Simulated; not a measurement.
A geometry optimisation of CClSi2 with PBE0-D3(BJ)/def2-SVP

The starting geometry of this gas-phase doublet was optimised with GFN2-xTB.

| atom | x (Å) | y (Å) | z (Å) |
| --- | --- | --- | --- |
| C | -2.6547 | -1.5222 | 2.1560 |
| Cl | -4.0119 | -0.4566 | 2.2247 |
| Si | -1.4108 | -1.8663 | 0.9947 |
| Si | 0.3040 | -2.5851 | -0.1727 |

Q: Where would you expect an optimisation with PBE0-D3(BJ)/def2-SVP to take it?

A: A new bond forms, giving a structure given below by its coordinates. Contacts that close: C1–Si4 (3.91 → 1.84 Å).

The energy falls by 2.62 eV over 21 steps:

```json
{"step": "1", "E − E(last) (eV)": "2.622"}
{"step": "3", "E − E(last) (eV)": "2.390"}
{"step": "5", "E − E(last) (eV)": "2.320"}
{"step": "8", "E − E(last) (eV)": "2.242"}
{"step": "10", "E − E(last) (eV)": "2.116"}
{"step": "12", "E − E(last) (eV)": "1.566"}
{"step": "14", "E − E(last) (eV)": "0.300"}
{"step": "17", "E − E(last) (eV)": "0.039"}
{"step": "19", "E − E(last) (eV)": "0.000"}
{"step": "21", "E − E(last) (eV)": "0.000"}
```

Final geometry (Å):

```csv
atom,x (Å),y (Å),z (Å)
C,-2.1507,-1.5062,1.4189
Cl,-3.2302,-1.2979,2.7291
Si,-1.7384,-1.0589,-0.2345
Si,-0.6541,-2.5672,1.2893
```

The end wasn't checked by frequencies. Open shells are spin-unrestricted. Run with an electronic-structure code, 2.8 min on 1 thread of Arm Neoverse V1, with other jobs on the host.
